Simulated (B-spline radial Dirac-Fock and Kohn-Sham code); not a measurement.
## Electron momentum distribution of Lr⁹⁶⁺: Compton profiles

System: lawrencium as Lr⁹⁶⁺, configuration [He] 2s2 2p3.

The run's input, task.json:

```json
{"items": [{
  "Z": 103,
  "q": 96,
  "cfg": [[1, 0, 2], [2, 0, 2], [2, 1, 3]],
  "A": 266,
  "rrms": 5.9465,
  "do": ["scatter"],
  "s": [0.0, 0.05, 0.06, 0.08, 0.1, 0.13, 0.16, 0.2, 0.26, 0.33, 0.42, 0.54, 0.69, 0.88, 1.13, 1.44, 1.84, 2.34, 2.99, 3.82, 4.88, 6.23, 7.95],
  "pz": [0, 0.1, 0.2, 0.3, 0.4, 0.5, 0.6, 0.8, 1.0, 1.2, 1.4, 1.6, 1.8, 2.0, 2.5, 3.0, 4.0, 5.0, 7.0, 10.0, 15.0, 20.0, 30.0, 40.0, 60.0, 100.0],
  "hv_scatter": [5000, 10000, 17479.3, 20000, 30000, 100000, 200000, 1000000]
}]}
```

Command: `python xray_run.py task.json out`

Model: the impulse approximation on Dirac-Fock orbitals of the configuration average with a finite nucleus. Program: a B-spline atomic structure program. pz is in atomic units of momentum; subshell profiles are per electron, for a selection of subshells; open shells are spread over both j values by their weights.

| pz | J total | J 1s1/2 | J 2s1/2 | J 2p1/2 | J 2p3/2 |
| --- | --- | --- | --- | --- | --- |
| 0 | 0.09137 | 0.00611 | 0.0216 | 0.0102 | 0.0128 |
| 1.6 | 0.09114 | 0.00611 | 0.0215 | 0.0102 | 0.0128 |
| 1.8 | 0.09108 | 0.00611 | 0.0215 | 0.0102 | 0.0128 |
| 2 | 0.09101 | 0.00611 | 0.0215 | 0.0102 | 0.0128 |
| 2.5 | 0.09082 | 0.00610 | 0.0214 | 0.0102 | 0.0128 |
| 3 | 0.09057 | 0.00610 | 0.0213 | 0.0102 | 0.0128 |
| 4 | 0.08996 | 0.00609 | 0.0210 | 0.0102 | 0.0128 |
| 5 | 0.08918 | 0.00608 | 0.0206 | 0.0102 | 0.0128 |
| 7 | 0.08715 | 0.00605 | 0.0196 | 0.0102 | 0.0128 |
| 10 | 0.08301 | 0.00599 | 0.0178 | 0.0101 | 0.0127 |
| 15 | 0.07390 | 0.00585 | 0.0140 | 0.00993 | 0.0122 |
| 20 | 0.06329 | 0.00566 | 0.0101 | 0.00946 | 0.0112 |
| 30 | 0.04288 | 0.00517 | 0.00422 | 0.00779 | 0.00815 |
| 40 | 0.02808 | 0.00458 | 0.00152 | 0.00572 | 0.00508 |
| 60 | 0.01350 | 0.00337 | 0.000533 | 0.00255 | 0.00158 |
| 100 | 0.004854 | 0.00161 | 0.000413 | 0.000487 | 0.000158 |

J(0) = 0.09137. The 2s1/2 subshell gives the largest part, 47 %.

Mean momentum ⟨p⟩ by subshell (a.u.): 1s1/2 142, 2s1/2 51.5, 2p1/2 65.8, 2p3/2 48.9.

Values without a named source are computed, but for edge energies of neutral atoms, which are taken from tables.
